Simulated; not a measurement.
Results of a calculation; reference values are marked as such.
Species: Tb+. Configuration: [Xe] 4f9 6s1. Level of theory: scalar-relativistic Kohn-Sham, PBE, spin-polarised, spherical densities, finite nucleus; open shells are filled with parallel spins first (spin-orbit coupling, left out, can overturn this in heavy ions); Fermi nuclear charge, rms radius 5.06 fm (a radial shooting solver on a logarithmic mesh with Libxc functionals).

Local quantities along the radius. ELF = 1/(1 + alpha^2) is the electron localisation function; alpha = (tau - tau_W)/tau_unif compares the Pauli kinetic energy density with that of the uniform gas (summed over spins). tau is taken from the large components.

r (bohr),ELF,alpha
0.001427,0.999,0.02495
0.001934,0.999,0.02695
0.002621,0.999,0.03044
0.003552,0.999,0.03637
0.004852,0.998,0.04705
0.006576,0.996,0.06633
0.008913,0.989,0.1050
0.01218,0.963,0.1950
0.0165,0.855,0.4113
0.02236,0.552,0.9007
0.03031,0.331,1.423
0.04141,0.456,1.093
0.05612,0.705,0.6465
0.07606,0.706,0.6458
0.1039,0.404,1.215
0.1408,0.423,1.168
0.1908,0.720,0.6232
0.2587,0.595,0.8242
0.3534,0.234,1.810
0.4789,0.655,0.7263
0.649,0.668,0.7051
0.8867,0.356,1.345
1.202,0.445,1.117
1.629,0.599,0.8182
2.207,0.320,1.458
3.015,0.139,2.491
4.087,0.535,0.9329
5.539,0.856,0.4102
7.566,0.788,0.5192
10.25,0.111,2.832

On this mesh the ELF has minima near r = 0.030, 0.12, 0.35, 1.0, 3.0 bohr, which separate the shells, and maxima near 0.065 (0.74), 0.22 (0.73), 0.56 (0.72), 1.6 (0.60), 6.4 (0.87).

Cost: the calculation behind this took 0.43 s of wall time on one thread (processor not recorded).
